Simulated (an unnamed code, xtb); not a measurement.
## Isomers of C3H6F2Si in order of energy

3 gas-phase structures of C3H6F2Si, from a drawn sample of its isomers (lower ones may exist). Each was relaxed with GFN2-xTB; where two conformers were screened, the lower at r2SCAN-D4/def2-SVP is listed:

A. `F[Si]1(F)CCC1`, a singlet
B. `C/C(=C\F)[SiH2]F`, a singlet
C. `C=CC[SiH](F)F`, a singlet

Problem. Make a reasoned guess at their ranking by r2SCAN-D4/def2-SVP single-point energy.

Solution. Calculated order at r2SCAN-D4/def2-SVP: A (0.0), C (8.2), B (51.9) kcal/mol.

Energies above the lowest of each column, in kcal/mol; the last columns are at PBE-D3(BJ)/def2-SVP geometries:

| structure | GFN2-xTB | HF/STO-3G | r2SCAN-D4/def2-SVP | PBE-D3(BJ)/def2-SVP | CCSD(T)/def2-SVP + ΔMP2/def2-TZVPP |
| --- | --- | --- | --- | --- | --- |
| A | 2.3 | 0.0 | 0.0 | 0.0 | 0.0 |
| C | 0.0 | 29.6 | 8.2 | 10.4 | 6.0 |
| B | 33.1 | 43.2 | 51.9 | 51.9 | 58.6 |

CCSD(T)/def2-SVP + ΔMP2/def2-TZVPP puts A lowest; GFN2-xTB picks C. Flexible structures stand in one conformer each, not always the lowest. The ΔMP2 step shifts differences by up to 6.9 kcal/mol, which makes them less sure. ΔMP2 is the change of the MP2 energy from the smaller to the larger basis.

Programs: unnamed code, xtb 6.7.1.

Wall times with 12 atoms in the input: unnamed code (15 runs), 0.5 to 35 s each. They ran on 2 threads of Intel Xeon. The times give a sense of scale. The hosts were shared, and the unnamed code was a development build.
